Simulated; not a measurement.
Reaction (formal exchange of groups at the Si–C bond): `[AlH2][SiH2]CS[SiH3]` + `NCN` → `NC[SiH2][AlH2]` + `NCS[SiH3]`

Calculated with an electronic-structure code (gas phase, PBE0-D4/def2-TZVP geometries, no zero-point term in ΔE). CBS: MP2 limit from def2 TZ/QZ plus the TZ coupled-cluster correction, frozen cores. Functionals use def2-TZVPP. B3LYP here is the variant with VWN-RPA as its local correlation; programs differ in this. One conformer a species, not always the lowest. Close contacts that the SMILES don't draw, and that count in the energies: S···Al 2.52 Å in `[AlH2][SiH2]CS[SiH3]`.

Q: Is it downhill or uphill in electronic energy at CCSD(T)/CBS, and by how much? (Estimate.)

A: The calculation gave: Uphill: ΔE = +0.78 eV.

Q: What do these levels give: PBE-D4, r2SCAN-D4, PBE0-D4, B3LYP-D4, ωB97M-V, r2SCAN, SCS-MP2/def2-TZVPP, CCSD(T)/def2-TZVPP, MP2/def2-QZVPP, SCS-MP2/def2-QZVPP, HF/CBS(def2), CCSD/CBS(def2)? (An estimate is asked.)

A: Computed: PBE-D4 0.81, r2SCAN-D4 0.81, PBE0-D4 0.82, B3LYP-D4 0.73, ωB97M-V 0.79, r2SCAN 0.79, SCS-MP2/def2-TZVPP 0.75, CCSD(T)/def2-TZVPP 0.77, MP2/def2-QZVPP 0.82, SCS-MP2/def2-QZVPP 0.75, HF/CBS(def2) 0.50, CCSD/CBS(def2) 0.72 eV.

Largest T1 diagnostic among the species: 0.012.

In def2-TZVPP, CCSD(T) changes the Hartree–Fock value by +0.26 eV (the triples alone add +0.05 eV) and MP2 changes it by +0.31 eV. The D4 term adds +0.14 eV with B3LYP and +0.07 eV with PBE0; it sums over pairs of atoms, weighted by their polarisabilities, and B3LYP, whose exchange is more repulsive, gets the larger term.

Wall-clock times of runs on species here (9 to 14 atoms): PBE-D4/def2-TZVPP single point (4 runs), 1.9 to 4.8 s each; r2SCAN-D4/def2-TZVPP single point (4 runs), 3.4 to 10 s each; MP2/def2-QZVPP single point (4 runs), 14 to 46 s each; PBE0-D4/def2-TZVP vibrational analysis (2 runs), 65 s to 1.7 min each. They ran on 2 to 4 threads of various Arm Neoverse and Intel Xeon processors. The hosts were shared, so the times are rough. The program was a development build.
